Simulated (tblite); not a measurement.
Species: C4H12PSi (charge -1).
SMILES with atom numbers: `[CH3:1][Si:2]([CH3:3])([CH3:4])[CH2:5][PH-:6]` (hydrogens: H7, H8, H9 on C1; H10, H11, H12 on C3; H13, H14, H15 on C4; H16, H17 on C5; H18 on P6)

Computed with GFN2-xTB (tblite), gas phase: nudged elastic band of 9 images (0 to 8), spring 0.2 eV/Å², climbing image at the end, force threshold 0.05 eV/Å. No saddle search or frequency run followed, so the top image need not be a first-order saddle, and its height can exceed the method's true barrier by a kcal/mol or more.

The band describes a rotation about Si2–C5 (four-coordinate silicon, sp3 carbon bound to silicon), followed by the dihedral C4–Si2–C5–P6, from the optimised start (-176°) to a second optimised geometry at -59°.

Q: How does the energy change from image to image?

A: 
| image | dihedral (°) | E (kcal/mol) | Si2–C5 (Å) | C4···P6 (Å) | largest true force (eV/Å) |
| --- | --- | --- | --- | --- | --- |
| 0 | -176 | 0.00 | 1.894 | 4.84 | 0.01 |
| 1 | -164 | 0.21 | 1.894 | 4.83 | 0.03 |
| 2 | -150 | 0.69 | 1.896 | 4.78 | 0.04 |
| 3 | -136 | 1.34 | 1.898 | 4.69 | 0.05 |
| 4 | -121 | 1.83 | 1.899 | 4.57 | 0.04 |
| 5 | -107 | 1.88 | 1.898 | 4.40 | 0.04 |
| 6 | -91 | 1.43 | 1.895 | 4.18 | 0.05 |
| 7 | -74 | 0.70 | 1.892 | 3.92 | 0.04 |
| 8 | -59 | 0.00 | 1.893 | 3.68 | 0.01 |

Barriers of this band. The top is image 5 at -107°: 1.9 kcal/mol in either direction, as the ends lie within 0.002 eV of each other. The central bond is 0.004 Å longer at the top than at the start.

Q: What rate follows at 250 K for crossing this barrier forward?

A: Taking the electronic barrier for the free energy of activation (no zero-point or entropy terms, transmission 1), rate = (kT/h)·exp(−ΔE/kT) ≈ 1 × 10^11 s⁻¹, whose inverse is 8 × 10^-12 s. An error of 1 kcal/mol in the barrier changes this by a factor of 7, and the method and the loose band can each miss by that much or more. The barrier is only 3.8 kT, where transition-state theory is rough.

Q: How long is the path, and how are the images spaced?

A: Cartesian distances between aligned neighbours (all atoms, Å): 0.70, 0.71, 0.72, 0.72, 0.71, 0.76, 0.87, 1.17; the sum is 6.37 Å, and the top lies 56 % of the way along.

What follows is the cost of the whole band run. On an Arm Neoverse V2 with one thread, no GPU, on a shared host, this took 2.6 s and 0.18 GiB of memory at its peak.
